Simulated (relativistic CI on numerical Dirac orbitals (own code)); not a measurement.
# What each ingredient does to the levels of Mt CIII

Base calculation: Dirac-Coulomb-Breit CI, orbitals from a KLI potential per configuration, model QED, unscaled Slater integrals.

Configuration list (outside the closed core 1s2): 2s2 2p3, 2s 2p4, 2p5, 2s2 2p2 3s, 2s2 2p2 3p, 2s2 2p2 3d, 2p4 3s, 2p4 3p, 2s 2p3 3s, 2p4 3d, 2s 2p3 3p, 2s2 2p2 4s, 2s2 2p2 4p, 2s 2p3 3d, 2s2 2p 3s2, 2s2 2p2 4d. Levels of other configurations are missing.

The lowest level and the first level of each name with at least 55 % of one term (blank where a level has no safe partner in the second run):

```tsv
Level	Base (eV)	Shift (eV)
2s2 2p3 2P°_3/2	0.0	0.0
2s2 2p3 4S°_3/2	9560.4	+106.9
2s2 2p3 2D°_5/2	9573.6	+140.8
2s2 2p3 2P°_1/2	9683.0	+96.3
2s 2p4 4P_5/2	10195.5	+46.5
2s 2p4 2S_1/2	10390.2	+7.4
2s 2p4 4P_3/2	19834.7	+126.4
2s 2p4 2D_5/2	19871.8	+169.0
2s 2p4 2D_3/2	20016.2	+143.1
2s 2p4 2P_1/2	20018.8	+126.2
2p5 2P°_3/2	20721.6	+47.9
2s2 2p2 3s 4P_3/2	27800.3	+143.9
2s2 2p2 3s 2D_5/2	27811.2	+174.5
2s2 2p2 3s 2P_1/2	27817.7	+145.6
```

At this charge energies of transitions that change n are usually good to better than 1 %, and those within a shell (Δn = 0) to a few per cent.

Problem. One thing was changed in a second run, which moved the levels as shown. Which?
A. QED terms removed
B. Breit term removed
C. valence Slater integrals scaled by 0.9
D. configuration mixing switched off
E. one mean potential for all configurations

Solution. B. Breit term removed. The Breit term mainly narrows fine-structure intervals, so removing it widens them.

LS names give the leading component of a level, which can be under half, so a name can repeat, a term be missing and a line seem to break the LS rules.

Timing: of two timed runs behind this, the shorter needed 0.22 s of wall time and the longer 0.45 s, on one thread (processor not recorded).
